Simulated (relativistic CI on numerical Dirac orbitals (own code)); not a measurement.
Line list: Electric-dipole lines, Sg VII

Method of calculation: Dirac-Coulomb-Breit CI, orbitals from a KLI potential per configuration, a model potential for QED, unscaled Slater integrals (own radial code, finite nucleus).

Configurations in the expansion (outside the closed core [Xe] 4f14 5d10): 5f¹⁴6s²6p⁶, 5f¹⁴6s²6p⁵6d, 5f¹³6s²6p⁶6d, 5f¹³6s²6p⁶7s, 5f¹⁴6s²6p⁵6f, 5f¹³6s²6p⁶5g, 5f¹⁴6s²6p⁵7s, 5f¹³6s²6p⁶7p, 5f¹⁴6s²6p⁵6g, 5f¹⁴6s6p⁶6d, 5f¹⁴6s²6p⁵7p, 5f¹³6s²6p⁶7d, 5f¹³6s²6p⁶6f. Double excitations out of closed p, d and f shells are left out; levels of such configurations are missing from the list, as are those of other unlisted configurations, and high levels can miss mixing partners.

| λ vac (Å) | Lower | Upper | A (s⁻¹) | gf | Branching (%) |
| --- | --- | --- | --- | --- | --- |
| 150.56 | 5f¹⁴6s²6p⁶ ¹S0 [1] | 5f¹³6s²6p⁶5g ¹P°1 [142] | 1.45e+11 | 1.48e+00 | 95.0 |
| 157.32 | 5f¹⁴6s²6p⁶ ¹S0 [1] | 5f¹³6s²6p⁶5g ³D°1 [129] | 1.24e+11 | 1.38e+00 | 94.0 |
| 180.97 | 5f¹⁴6s²6p⁶ ¹S0 [1] | 5f¹³6s²6p⁶7d ³P°1 [85] | 1.49e+11 | 2.20e+00 | 96.6 |
| 185.43 | 5f¹⁴6s²6p⁶ ¹S0 [1] | 5f¹³6s²6p⁶7d ¹P°1 [73] | 9.77e+10 | 1.51e+00 | 97.4 |
| 267.90 | 5f¹⁴6s²6p⁶ ¹S0 [1] | 5f¹⁴6s²6p⁵6d ³D°1 [35] | 2.09e+11 | 6.73e+00 | 100.0 |
| 357.91 | 5f¹³6s²6p⁶6d ³P°2 [2] | 5f¹³6s²6p⁶6f ³P2 [56] | 2.22e+10 | 2.13e+00 | 55.3 |
| 361.69 | 5f¹³6s²6p⁶6d ³P°2 [2] | 5f¹³6s²6p⁶6f ³S1 [55] | 3.43e+10 | 2.02e+00 | 85.7 |
| 363.47 | 5f¹³6s²6p⁶6d ³H°5 [3] | 5f¹³6s²6p⁶6f ³H5 [63] | 8.50e+09 | 1.85e+00 | 21.5 |
| 367.76 | 5f¹³6s²6p⁶6d ³H°4 [14] | 5f¹³6s²6p⁶6f ³I5 [88] | 3.51e+10 | 7.83e+00 | 87.2 |
| 368.07 | 5f¹³6s²6p⁶6d ³H°5 [3] | 5f¹³6s²6p⁶6f ³I6 [58] | 3.82e+10 | 1.01e+01 | 94.9 |
| 369.36 | 5f¹³6s²6p⁶6d ³D°3 [4] | 5f¹³6s²6p⁶6f ³G4 [61] | 1.57e+10 | 2.88e+00 | 39.6 |
| 371.54 | 5f¹³6s²6p⁶6d ³D°3 [4] | 5f¹³6s²6p⁶6f ³D3 [60] | 1.73e+10 | 2.51e+00 | 44.3 |
| 372.98 | 5f¹³6s²6p⁶6d ³G°4 [5] | 5f¹³6s²6p⁶6f ³H5 [63] | 2.51e+10 | 5.76e+00 | 63.5 |
| 373.50 | 5f¹³6s²6p⁶6d ³G°4 [5] | 5f¹³6s²6p⁶6f ³G4 [61] | 1.83e+10 | 3.45e+00 | 46.4 |
| 376.18 | 5f¹³6s²6p⁶6d ³G°3 [19] | 5f¹³6s²6p⁶6f ³H4 [98] | 2.41e+10 | 4.61e+00 | 61.5 |
| 381.35 | 5f¹⁴6s²6p⁵6d ³F°3 [17] | 5f¹⁴6s²6p⁵6f ³G4 [84] | 2.86e+10 | 5.60e+00 | n/a |
| 389.86 | 5f¹³6s²6p⁶6d ³H°6 [8] | 5f¹³6s²6p⁶6f ³I7 [59] | 3.75e+10 | 1.28e+01 | 100.0 |
| 392.42 | 5f¹³6s²6p⁶6d ³H°5 [23] | 5f¹³6s²6p⁶6f ³I6 [91] | 3.69e+10 | 1.11e+01 | 99.5 |
| 393.35 | 5f¹³6s²6p⁶6d ³F°4 [10] | 5f¹³6s²6p⁶6f ³G5 [65] | 2.43e+10 | 6.20e+00 | 65.8 |
| 396.88 | 5f¹³6s²6p⁶6d ³D°3 [11] | 5f¹³6s²6p⁶6f ¹G4 [66] | 2.03e+10 | 4.31e+00 | 55.4 |
| 398.10 | 5f¹⁴6s²6p⁵6d ³F°4 [22] | 5f¹⁴6s²6p⁵6f ³G5 [83] | 3.22e+10 | 8.43e+00 | n/a |
| 399.78 | 5f¹³6s²6p⁶6d ³G°5 [12] | 5f¹³6s²6p⁶6f ³H6 [67] | 2.87e+10 | 8.95e+00 | 78.3 |
| 400.20 | 5f¹³6s²6p⁶6d ³G°4 [27] | 5f¹³6s²6p⁶6f ³H5 [100] | 2.93e+10 | 7.75e+00 | 80.5 |
| 585.98 | 5f¹³6s²6p⁶6d ³H°6 [8] | 5f¹³6s²6p⁶7p ³G5 [42] | 6.20e+09 | 3.51e+00 | 41.9 |
| 715.90 | 5f¹³6s²6p⁶6d ³H°5 [3] | 5f¹³6s²6p⁶7p ³G4 [37] | 4.23e+09 | 2.92e+00 | 52.1 |
| 960.69 | 5f¹³6s²6p⁶6f ³I6 [58] | 5f¹³6s²6p⁶5g ¹K°7 [118] | 7.79e+09 | 1.62e+01 | 98.0 |
| 963.85 | 5f¹³6s²6p⁶7p ³G5 [42] | 5f¹³6s²6p⁶7d ³H°6 [76] | 6.51e+09 | 1.18e+01 | 99.4 |
| 965.89 | 5f¹³6s²6p⁶7p ³G4 [49] | 5f¹³6s²6p⁶7d ³H°5 [108] | 6.45e+09 | 9.92e+00 | 99.4 |
| 970.89 | 5f¹³6s²6p⁶6f ³I7 [59] | 5f¹³6s²6p⁶5g ³K°8 [117] | 7.91e+09 | 1.90e+01 | 100.0 |
| 992.44 | 5f¹³6s²6p⁶6f ³H6 [67] | 5f¹³6s²6p⁶5g ³I°7 [123] | 6.36e+09 | 1.41e+01 | 84.5 |

Terms are leading LS components. Brackets give the number of a level in order of energy, since labels repeat. The list gives strong lines, with weight on those to low levels, without lines whose two gauges differ by over a factor of 2.5, among the lowest 161 of 165 levels, so that lines to higher ones, which can be the strongest, are missing. Levels whose partners in the same complex of configurations lie outside the list can be far off, and so can their lines. Rates are taken at the computed energies, electric ones in the length gauge.

At this charge configurations can still be misplaced by up to about 7 % of their energy. Levels and lines within the n = 5 or 6 shells can be off by up to 10 % or somewhat more, and those that change n by about 2 %, since core polarisation is missing. Levels that differ in their count of f electrons can be misplaced by several ten thousand cm⁻¹, since the correlation energy of f electrons is missing or only estimated; rates across such gaps can be off by orders of magnitude.

LS names give the leading component of a level, which can be under half, so a name can repeat, a term be missing and a line seem to break the LS rules.

Timing: the calculation behind this took 1.7 s (wall time) on one thread of Arm Neoverse V2. The host was shared with other jobs, which can slow a run.
